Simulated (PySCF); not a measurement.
C4H3BrClF, SMILES C=C=C(Cl)[C@H](F)Br. Atoms are numbered in the order given.

```xyz
10

C      3.1290    -0.6067    -1.0329
C      1.8992    -0.7383    -0.6139
C      0.6610    -0.8651    -0.2044
Cl     0.2080    -1.9838     1.0663
C     -0.4842    -0.0848    -0.7782
F     -0.1192     0.5437    -1.9161
Br    -1.1333     1.2692     0.5225
H      3.5197    -1.2138    -1.8581
H      3.8102     0.1197    -0.5741
H     -1.3581    -0.7258    -0.9602
```
Charge 0, spin multiplicity 1.

The structure is a stationary point at B3LYP-D3(BJ)/def2-SVP. The structure was generated by enumeration; whether it is a known compound was not checked. The values are those of a single conformer.

Two levels are set side by side: PBE/pcSseg-1 (PySCF) and KT2/pcSseg-1 (PySCF). GIAO shifts against CFCl3 (¹⁹F), HCl (³⁵Cl), TMS (¹H), TMS (¹³C) at the same level; non-relativistic, no solvent, atoms listed together averaged. Without spin–orbit terms, shifts of atoms bonded to Cl or Br come out too high at both levels. Differences are taken from unrounded values.

| quantity | PBE |
|---|---|
| δ(¹³C) of C1 (ppm) | 96.1 |
| δ(¹³C) of C2 (ppm) | 218.8 |
| δ(¹³C) of C3 (ppm) | 120.6 |
| δ(³⁵Cl) of Cl4 (ppm) | 244.0 |
| δ(¹³C) of C5 (ppm) | 116.8 |
| δ(¹⁹F) of F6 (ppm) | -164.5 |
| δ(¹H) of H8, H9 (ppm) | 6.15 |
| δ(¹H) of H10 (ppm) | 7.12 |

Task: These are the PBE values. What does KT2 give? (An estimate is asked for; the answer gives what the named calculation found.)

Result: 
| quantity | KT2 | PBE minus KT2 |
|---|---|---|
| δ(¹³C) of C1 (ppm) | 90.7 | 5.4 |
| δ(¹³C) of C2 (ppm) | 207.1 | 11.7 |
| δ(¹³C) of C3 (ppm) | 114.7 | 6.0 |
| δ(³⁵Cl) of Cl4 (ppm) | 233.0 | 11.0 |
| δ(¹³C) of C5 (ppm) | 112.4 | 4.4 |
| δ(¹⁹F) of F6 (ppm) | -167.0 | 2.5 |
| δ(¹H) of H8, H9 (ppm) | 6.08 | 0.07 |
| δ(¹H) of H10 (ppm) | 7.13 | 0.00 |

Rough cost on one machine, each run with all the roots and properties that it gave: KT2 against PBE within a factor of 2.
